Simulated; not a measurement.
Reactions of CH$_{5}$BClFSi (`B[SiH2]C(F)Cl`).

Gas-phase electronic energies from the program, PBE0-D4/def2-TZVP geometries. CCSD(T)/CBS adds triple-zeta CCSD(T) − MP2 to the extrapolated MP2 energy (def2 sets, frozen cores). This one scheme is used for every species. Functionals use def2-TZVPP. def2 core potentials past Kr. For Ge, I, Se outer-core shells are correlated without core-valence functions, which leaves a few kJ/mol of doubt a bond. Scalar relativity is left out up to krypton. Each species was taken in one conformer, which may not be the lowest. Close contacts that the SMILES don't draw, and that count in the energies: I···B 2.62 Å in `B[SiH](F)I`.

```
                                                             reaction  CCSD/CBS(def2) (kJ/mol)  PBE-D4 (kJ/mol)
  `B[SiH2]C(F)Cl` + `C[Si](O)(O)O` → `BO[Si](C)(O)O` + `FC([SiH3])Cl`                     -157             -150
          `B[SiH2]C(F)Cl` + `NC[SiH3]` → `FC([SiH3])Cl` + `B[SiH2]CN`                        4                3
                  `B[SiH2]C(F)Cl` + `C#CF` → `BC#C` + `F[SiH2]C(F)Cl`                     -350             -317
                          `B[SiH2]C(F)Cl` + NH₃ → `B[SiH2]N` + `FCCl`                      -62              -52
                      `B[SiH2]C(F)Cl` + `OBF` → `B[SiH2]OBF` + `FCCl`                     -107              -88
                      `B[SiH2]C(F)Cl` + `CCO` → `B[SiH2]OCC` + `FCCl`                     -107              -93
         `B[SiH2]C(F)Cl` + `[OH][GeH3]` → `B[SiH2][GeH3]` + `OC(F)Cl`                        9              -17
`B[SiH2]C(F)Cl` + `C[Se][SiH2]Cl` → `B[Se][SiH2]Cl` + `C[SiH2]C(F)Cl`                     -159             -157
          `B[SiH2]C(F)Cl` + `O[SiH2]F` → `BO[SiH2]F` + `FC([SiH3])Cl`                     -154             -145
      `B[SiH2]C(F)Cl` + `O[SiH](F)I` → `B[SiH](F)I` + `O[SiH2]C(F)Cl`                       15               -9
```

Task: Give the CCSD(T)/CBS values in the same order. (Best estimate.)

Result: The calculation gave: -157, 4, -349, -58, -102, -104, 7, -161, -154, 8 kJ/mol.

Largest T1 diagnostic: 0.014, for `BC#C`.

Wall-clock times of runs on species here (4 to 14 atoms): PBE-D4/def2-TZVPP single point (27 runs), 0.4 to 12 s each on 2 to 4 threads, plus one NVIDIA H100 GPU for one of the runs; PBE0-D4/def2-TZVP vibrational analysis (21 runs), 7.5 s to 3.8 min each on 2 to 4 threads. They ran on various AMD EPYC, Arm Neoverse and Intel Xeon processors (where recorded). Some hosts and some GPUs were shared, so the times are rough. The program was a development build.
